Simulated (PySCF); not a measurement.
Isomers of C3H12BN, mass 73.106 u with the commonest isotopes. Theory: PBE0-D3(BJ)/def2-SVP geometry optimisation, gas phase in PySCF 2.14.0. One conformer each, none proved a minimum here; rigid rotors.

Question: Order these by dipole moment, largest first.
A. `[CH3:1][CH:2]([CH3:3])[BH2-:4][NH3+:5]` with C1–C2–B4–N5 59°
B. `[BH3-:1][N@H+:2]([CH3:3])[CH2:4][CH3:5]` with B1–N2–C4–C5 -169°
C. `[BH3-:1][NH2+:2][CH2:3][CH2:4][CH3:5]` with B1–N2–C3–C4 178°, N2–C3–C4–C5 63°
D. B(NH3)Me3 (`CB(C)(C)<-N`)

Answer: C (6.04 D), B (5.59 D), A (5.34 D), D (4.79 D).

Question: Order these by rotational constant C, smallest first.
A. `CB(C)(C)<-N` (B(NH3)Me3)
B. `[BH3-:1][N@H+:2]([CH3:3])[CH2:4][CH3:5]` with B1–N2–C4–C5 -169°
C. `[BH3-:1][NH2+:2][CH2:3][CH2:4][CH3:5]` with B1–N2–C3–C4 178°, N2–C3–C4–C5 63°
D. `[BH3-:1][NH2+:2][CH:3]([CH3:4])[CH3:5]` with B1–N2–C3–C4 70°
E. `[CH3:1][CH:2]([CH3:3])[BH2-:4][NH3+:5]` with C1–C2–B4–N5 59°

Answer: C (2134 MHz), E (2396 MHz), D (2572 MHz), B (2628 MHz), A (3837 MHz).

Question: Order these by rotational constant A, largest first.
A. `[BH3-:1][N@H+:2]([CH3:3])[CH2:4][CH3:5]` with B1–N2–C4–C5 -169°
B. `[BH3-:1][NH2+:2][CH2:3][CH2:4][CH3:5]` with B1–N2–C3–C4 178°, N2–C3–C4–C5 63°
C. `[CH3:1][CH:2]([CH3:3])[BH2-:4][NH3+:5]` with C1–C2–B4–N5 59°
D. B(NH3)Me3, `CB(C)(C)<-N`

Answer: B (11521 MHz), A (7512 MHz), C (7145 MHz), D (3919 MHz).

```json
{"SMILES": "CB(C)(C)<-N", "point group": "–", "Ia (u·Å²)": "128.94", "Ib (u·Å²)": "128.97", "Ic (u·Å²)": "131.72", "κ": "0.98", "μa (D)": "0.01", "μb (D)": "0.01", "μc (D)": "4.79"}
{"SMILES": "[BH3-][NH2+]CCC", "point group": "C1", "Ia (u·Å²)": "43.87", "Ib (u·Å²)": "218.12", "Ic (u·Å²)": "236.87", "κ": "-0.96", "μa (D)": "5.86", "μb (D)": "0.20", "μc (D)": "1.43"}
{"SMILES": "CC(C)[BH2-][NH3+]", "point group": "C1", "Ia (u·Å²)": "70.73", "Ib (u·Å²)": "163.93", "Ic (u·Å²)": "210.96", "κ": "-0.71", "μa (D)": "4.59", "μb (D)": "2.34", "μc (D)": "1.40"}
{"SMILES": "[BH3-][N@H+](C)CC", "point group": "C1", "Ia (u·Å²)": "67.28", "Ib (u·Å²)": "148.29", "Ic (u·Å²)": "192.30", "κ": "-0.68", "μa (D)": "4.78", "μb (D)": "2.80", "μc (D)": "0.77"}
{"SMILES": "[BH3-][NH2+]C(C)C", "point group": "C1", "Ia (u·Å²)": "69.97", "Ib (u·Å²)": "150.98", "Ic (u·Å²)": "196.51", "κ": "-0.67", "μa (D)": "5.31", "μb (D)": "1.52", "μc (D)": "1.41"}
```

Run times: 5 timed runs behind this (PBE0-D3(BJ)/def2-SVP geometry optimisation; inputs of 17 atoms) took 22 to 94 s of wall time each (median 54 s), on one thread of various Arm Neoverse and Intel Xeon processors (where recorded). Some hosts were shared with other jobs, which can slow a run.
